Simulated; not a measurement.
## Ligand exchange: Si(CH3)2Cl2 + SiH3(SnH3) → Si(CH3)2(SiH3)Cl + SnH3Cl

Species: Si(CH3)2Cl2 (dichlorodimethylsilane), singlet; SiH3(SnH3), singlet; Si(CH3)2(SiH3)Cl, singlet; SnH3Cl `[Cl][SnH3]`, singlet. The partners trade Cl for SiH3: Si–Cl and Sn–SiH3 bonds give way to Si–SiH3 and Sn–Cl.

Shapes, held fixed at every level: PBE0-D4/def2-TZVP. Programs: an electronic-structure code. Electronic energies: no zero-point or thermal term.

| level | kind | ΔE (kJ/mol) | less CCSD(T)/def2-TZVPP |
| --- | --- | --- | --- |
| PBE-D4/def2-TZVPP | GGA | +45.3 | -5.0 |
| PBE0-D4/def2-TZVPP | global hybrid | +47.1 | -3.2 |
| wB97M-V/def2-TZVPP | range-separated hybrid | +53.1 | +2.8 |
| wB97X-V/def2-TZVPP | range-separated hybrid | +45.8 | -4.5 |
| MP2/def2-TZVPP | perturbation theory | +56.7 | +6.4 |
| CCSD/def2-TZVPP | coupled cluster or CI | +50.0 | -0.3 |
| CCSD(T)/def2-TZVPP | coupled cluster or CI | +50.3 | 0.0 |

The highest level, CCSD(T)/def2-TZVPP, gives ΔE = +50.3 kJ/mol; the levels span +45.3 to +56.7. The column of differences is taken from that level and isn't an error. No measured value is set beside it here. For atoms past krypton def2 sets carry core potentials with scalar relativity. Correlated rows may include outer-core shells of Sn, which these sets cover unevenly.

Run times: 23 timed runs behind this (inputs of 5 to 14 atoms) took 1.1 s to 3.9 min of wall time each (median 6.5 s), on 2 to 4 threads of AMD EPYC 7R13 or Arm Neoverse V1 (where recorded), plus one NVIDIA H100 GPU for 5 of the runs. Some hosts and some GPUs were shared, and the program was a development build.
